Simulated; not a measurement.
`B/C=C(/C)F` + NH₃ → `B/C=C(/N)F` + CH₄  (substitution at a C–C bond)

Calculated with an electronic-structure code (gas phase, PBE0-D4/def2-TZVP geometries, no zero-point term in ΔE). CCSD(T)/CBS is the MP2 limit (def2-TZVPP, def2-QZVPP) plus CCSD(T) − MP2 in def2-TZVPP, frozen cores. This one scheme is used for every species. Double bonds are as drawn, so ΔE can hold a change between cis and trans. DFT in def2-TZVPP. B3LYP here is the variant with VWN-RPA as its local correlation; programs differ in this. HSE06 is defined as in plane-wave codes. Each species was taken in one conformer, which may not be the lowest.

```
             level  ΔE (kcal/mol)  difference from CCSD(T)/CBS
       LDA (SPW92)          -10.4                         -6.9
            PBE-D4           -7.9                         -4.4
         revPBE-D4           -7.4                         -3.9
           BLYP-D4           -7.2                         -3.7
         r2SCAN-D4           -8.2                         -4.7
            B97M-V           -7.3                         -3.8
           PBE0-D4           -7.4                         -3.9
          B3LYP-D4           -7.0                         -3.5
        r2SCANh-D4           -8.0                         -4.5
          HSE06-D4           -7.5                         -4.0
          BHLYP-D4           -6.5                         -3.0
      CAM-B3LYP-D4           -7.0                         -3.5
           ωB97X-V           -6.0                         -2.5
           ωB97M-V           -6.0                         -2.5
            B2PLYP           -6.2                         -2.7
          PBE-QIDH           -6.4                         -2.9
               PBE           -8.0                         -4.5
            revPBE           -7.4                         -3.9
              BLYP           -7.4                         -3.9
              PBE0           -7.5                         -4.0
           r2SCANh           -8.0                         -4.5
           r2SCAN0           -7.8                         -4.3
             HSE06           -7.6                         -4.1
             BHLYP           -6.7                         -3.2
         CAM-B3LYP           -7.1                         -3.6
           LC-ωPBE           -6.8                         -3.3
       HF/def2-SVP           -8.6                         -5.1
      MP2/def2-SVP           -8.6                         -5.1
     CCSD/def2-SVP           -7.3                         -3.8
  CCSD(T)/def2-SVP           -7.5                         -4.0
     HF/def2-TZVPP           -5.6                         -2.1
    MP2/def2-TZVPP           -4.8                         -1.3
SCS-MP2/def2-TZVPP           -4.2                         -0.7
   CCSD/def2-TZVPP           -3.9                         -0.4
CCSD(T)/def2-TZVPP           -4.0                         -0.5
    MP2/def2-QZVPP           -4.5                         -1.0
SCS-MP2/def2-QZVPP           -3.8                         -0.3
      HF/CBS(def2)           -5.4                         -1.9
     MP2/CBS(def2)           -4.3                         -0.8
    CCSD/CBS(def2)           -3.4                          0.1
       CCSD(T)/CBS           -3.5                            0
```

Task: What do rigid-rotor, harmonic-oscillator terms from PBE0-D4/def2-TZVP frequencies (298.15 K, 1 bar) make of the CCSD(T)/CBS value? (Estimate.)

Result: the program gave: ΔZPE = -0.3 kcal/mol, ΔH = -3.8 kcal/mol, ΔS = -6 J/(mol·K), ΔG = -3.4 kcal/mol.

Largest T1 diagnostic among the species: 0.013.

In def2-TZVPP, CCSD(T) changes the Hartree–Fock value by +1.5 kcal/mol (the triples alone add −0.1 kcal/mol) and MP2 changes it by +0.7 kcal/mol. From BLYP to BHLYP (50 % exact exchange), in def2-TZVPP and without D4, ΔE moves by +0.7 kcal/mol.

CCSD(T)/CBS has its own doubt, a few kJ/mol and more with outer-core shells, so smaller differences from it don't rank the levels.

Wall times of runs on species here (4 to 11 atoms): revPBE-D4/def2-TZVPP single point (4 runs), 0.25 to 3.1 s each; BHLYP-D4/def2-TZVPP single point (4 runs), 0.25 to 4.3 s each; LC-wPBE/def2-TZVPP single point (3 runs), 0.75 to 4.6 s each; wB97X-V/def2-TZVPP single point (4 runs), 0.75 to 13 s each; wB97M-V/def2-TZVPP single point (4 runs), 0.9 to 19 s each; PBE0-D4/def2-TZVP vibrational analysis (4 runs), 1.7 s to 5.1 min each. They ran on 2 to 4 threads of various AMD EPYC, Arm Neoverse and Intel Xeon processors (where recorded). Some hosts were shared, so the times are rough. The program was a development build.
